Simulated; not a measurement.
1-butyl-3-methylimidazolium iodide, `CCCCn1cc[n+](C)c1.[I-]`. Charge 0, multiplicity 1. Geometry PBE-D4/def2-SVP; atoms count from 1.

Cartesian coordinates in Å:
```
C -2.0589 2.9933 0.6088
C -1.0385 1.9290 1.0132
C 0.2294 1.9556 0.1541
C 1.2827 0.9172 0.5298
N 0.8045 -0.4616 0.4234
C 1.2508 -1.5284 1.1921
C 0.8222 -2.6811 0.5868
N 0.1135 -2.3125 -0.5493
C -0.2981 -3.1895 -1.6296
C 0.2191 -0.9618 -0.7013
H -1.6341 4.0150 0.6959
H -2.9661 2.9535 1.2444
H -2.3821 2.8618 -0.4449
H -0.7566 2.0621 2.0817
H -1.5054 0.9212 0.9535
H -0.0209 1.8465 -0.9245
H 0.7175 2.9510 0.2304
H 2.1562 0.9945 -0.1600
H 1.6260 1.0578 1.5744
H 1.8248 -1.3769 2.1104
H 0.9469 -3.7281 0.8767
H -1.3096 -2.9140 -1.9859
H -0.3150 -4.2334 -1.2683
H 0.4288 -3.0728 -2.4665
H -0.3810 -0.3780 -1.4020
I 2.2439 -0.6204 -2.7432
```

In the def2 sets I takes a core potential; there is no spin–orbit coupling.

Question: Estimate the Mulliken populations from the PBE0/def2-TZVP orbitals of the program.

Answer: 
```
atom  charge (e)
  C1       -0.36
  C2       -0.20
  C3       -0.24
  C4       -0.16
  N5        0.07
  C6       -0.12
  C7       -0.12
  N8        0.06
  C9       -0.31
 C10       -0.13
 H11        0.12
 H12        0.13
 H13        0.12
 H14        0.10
 H15        0.11
 H16        0.14
 H17        0.12
 H18        0.18
 H19        0.12
 H20        0.17
 H21        0.17
 H22        0.14
 H23        0.14
 H24        0.19
 H25        0.22
 I26       -0.65
```
Mulliken values depend strongly on the basis.

Question: And the Mayer bond orders between heavy atoms (over 0.3)?

Answer: C1–C2 1.01 (1.53 Å); C2–C3 1.00 (1.53 Å); C3–C4 1.01 (1.53 Å); C4–N5 0.90 (1.46 Å); N5–C6 1.14 (1.39 Å); N5–C10 1.29 (1.36 Å); C6–C7 1.70 (1.37 Å); C7–N8 1.15 (1.39 Å); N8–C9 0.92 (1.45 Å); N8–C10 1.29 (1.36 Å); C10–I26 0.45 (2.90 Å).
